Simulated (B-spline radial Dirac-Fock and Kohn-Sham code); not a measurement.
X-ray scattering factor of Np⁹¹⁺

System: Np⁹¹⁺ in the configuration 1s2.

Level of theory: Dirac-Fock densities; a radial finite-basis atomic code. f₀ is the Fourier transform of the spherical electron density, S the Waller-Hartree incoherent function, and s = sin θ/λ. The electron scattering factor follows from the Mott-Bethe formula f_e = 0.023934 Å⁻¹·(Z − f₀)/s².

```
s (Å⁻¹)     f₀      S  f_e (Å)
      0  2.000  0.000        –
   0.05  2.000  0.000  871.198
    0.1  2.000  0.000  217.799
   0.15  2.000  0.000   96.800
    0.2  2.000  0.000   54.450
   0.25  2.000  0.000   34.848
    0.3  2.000  0.001   24.200
   0.35  2.000  0.001   17.780
    0.4  1.999  0.001   13.613
   0.45  1.999  0.001   10.756
    0.5  1.999  0.002    8.712
    0.6  1.999  0.003    6.050
    0.7  1.998  0.004    4.445
    0.8  1.998  0.005    3.403
    0.9  1.997  0.006    2.689
      1  1.996  0.007    2.178
    1.1  1.996  0.009    1.800
    1.2  1.995  0.011    1.513
    1.4  1.993  0.014    1.111
    1.6  1.991  0.019    0.851
    1.8  1.988  0.024    0.672
      2  1.985  0.029    0.545
    2.5  1.977  0.046    0.349
      3  1.967  0.065    0.242
    3.5  1.956  0.088    0.178
      4  1.942  0.114    0.136
      5  1.911  0.174    0.087
      6  1.874  0.244    0.061
```

f₀ starts at the number of electrons, 2. The sum of ⟨r²⟩ over the electrons is 0.0005022 bohr². For an ion f_e diverges as s goes to zero, because of the net charge.

Values without a named source are computed, but for edge energies of neutral atoms, which are taken from tables.
